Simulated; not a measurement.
All-electron atom: neutral dubnium in [Rn] 5f14 6d3 7s2 (the NIST ground configuration). Calculated with a radial shooting solver on a logarithmic mesh with Libxc functionals: Dirac Kohn-Sham, LDA (Slater exchange, Perdew-Wang correlation), spin-unpolarised, spherical densities, point nucleus; open shells fill j = l - 1/2 first.

Unscreened Slater integrals over Kohn-Sham orbitals (cm^-1). Large and small components are both included. Empty in this configuration: 6d5/2.

integral,value
"F0(6d3/2,6d3/2)",81931
"F2(6d3/2,6d3/2)",41205
"F0(6d3/2,7s1/2)",69599
"G2(6d3/2,7s1/2)",26964
"F0(6d3/2,5f7/2)",106420
"F2(6d3/2,5f7/2)",29565
"G3(6d3/2,5f7/2)",10654
"G5(6d3/2,5f7/2)",8128.9
"F0(6d3/2,5f5/2)",106760
"F2(6d3/2,5f5/2)",28705
"G1(6d3/2,5f5/2)",12383
"G3(6d3/2,5f5/2)",9819.2
"F0(6d3/2,6d5/2)",77414
"F2(6d3/2,6d5/2)",38439
"G2(6d3/2,6d5/2)",38247
"G4(6d3/2,6d5/2)",24707
"F0(7s1/2,7s1/2)",63112
"F0(7s1/2,5f7/2)",81025
"G3(7s1/2,5f7/2)",3475.0
"F0(7s1/2,5f5/2)",81187
"G3(7s1/2,5f5/2)",3286.9
"F0(7s1/2,6d5/2)",66959
"G2(7s1/2,6d5/2)",28544
"F0(5f7/2,5f7/2)",217410
"F2(5f7/2,5f7/2)",108480
"F4(5f7/2,5f7/2)",71279
"F6(5f7/2,5f7/2)",52541
"F0(5f7/2,5f5/2)",220570
"F2(5f7/2,5f5/2)",110110
"F4(5f7/2,5f5/2)",72391
"G2(5f7/2,5f5/2)",109860
"G4(5f7/2,5f5/2)",72258
"G6(5f7/2,5f5/2)",53288
"F0(5f7/2,6d5/2)",97136
"F2(5f7/2,6d5/2)",24387
"F4(5f7/2,6d5/2)",11588
"G1(5f7/2,6d5/2)",10129
"G3(5f7/2,6d5/2)",8034.8
"G5(5f7/2,6d5/2)",6172.0
"F0(5f5/2,5f5/2)",223860
"F2(5f5/2,5f5/2)",111910
"F4(5f5/2,5f5/2)",73653
"F0(5f5/2,6d5/2)",97396
"F2(5f5/2,6d5/2)",23620
"F4(5f5/2,6d5/2)",11030
"G1(5f5/2,6d5/2)",9057.7
"G3(5f5/2,6d5/2)",7369.1
"G5(5f5/2,6d5/2)",5709.1
"F0(6d5/2,6d5/2)",73524
"F2(6d5/2,6d5/2)",36440
"F4(6d5/2,6d5/2)",23443

Cost: the calculation behind this took 0.29 s of wall time on one thread (processor not recorded).
